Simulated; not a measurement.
Saddle point of CH₅BFNO, singlet (CH₅BFNO ([CH3][NH][B]([OH])[F]) → CH₅N ([CH3][NH2]) + BOF (still joined by a long B–N bond); bonds formed: N2–H5; bonds broken: O4–H5; bonds weakened to dative contacts: B1–N2), PBE0-D4/def2-TZVP structure:

```tsv
atom	x (Å)	y (Å)	z (Å)
B1	-0.4558	0.1491	1.3297
N2	0.5166	0.1272	0.1137
C3	-0.0156	-0.0651	-1.2327
O4	-0.1031	-0.9095	1.9957
H5	0.6712	-0.8352	0.9159
F6	-1.3842	1.0846	1.4809
H7	1.2470	0.8299	0.1344
H8	0.7852	-0.3121	-1.9308
H9	-0.5378	0.8261	-1.5893
H10	-0.7235	-0.8952	-1.2175
```

Energies are electronic, without zero-point energy. Barriers and step energies count from the start structure reached by relaxing down the imaginary mode; all methods use the PBE0-D4 structures, on which another method's saddle can fall below an end. Basis: def2-TZVPP, with def2-QZVPP for the basis limit; cores frozen in the correlated methods. B3LYP uses VWN-RPA correlation. Extrapolation: Hartree–Fock as exp(−7.88 √X), correlation as X^−2.97.

| method | barrier (eV) | step energy (eV) |
| --- | --- | --- |
| SPW92 | 1.737 | 1.236 |
| PBE-D4 | 1.813 | 1.128 |
| BLYP-D4 | 1.916 | 1.084 |
| r2SCAN-D4 | ? | 1.221 |
| B97M-V | 2.157 | 1.264 |
| PBE0-D4 | ? | 1.257 |
| B3LYP-D4 | 2.087 | 1.202 |
| r2SCAN0-D4 | 2.144 | 1.311 |
| BHLYP-D4 | ? | 1.339 |
| CAM-B3LYP-D4 | 2.134 | 1.256 |
| wB97X-V | 2.109 | 1.242 |
| wB97M-V | 2.092 | 1.235 |
| B2PLYP | 2.085 | 1.194 |
| PBE-QIDH | 2.121 | 1.284 |
| RPA on PBE | 2.044 | 1.154 |
| HF | 2.709 | 1.469 |
| MP2 | 2.028 | 1.176 |
| CCSD | 2.220 | 1.260 |
| CCSD(T) | 2.108 | 1.207 |

(1) Fill in the withheld barriers. (An estimate is asked for; the value comes from the calculation.)

T1 diagnostic: at most 0.014.

Answers

(1) The calculation gives: PBE0-D4 2.030; BHLYP-D4 2.338; r2SCAN-D4 2.001 eV. Each is the energy of the saddle less that of the start structure, by the same method.

For comparison, the barrier by CCSD(T) at an estimated basis limit (MP2 extrapolated from triple and quadruple zeta, plus CCSD(T) − MP2 in triple zeta) is 2.122 eV.

Labels in which every atom is bracketed show which atoms are joined, not bond orders.

For scale, one of the runs: CCSD(T)/def2-TZVPP, 225 basis functions, launched by `dft run in.yaml --threads 4 --pin off --events-out ev --progress --plain --max-ram 9574MiB`. The run took 2.8 min on 4 CPU threads of an Arm Neoverse N1 (shared host), with 4 GiB of host memory at its peak.
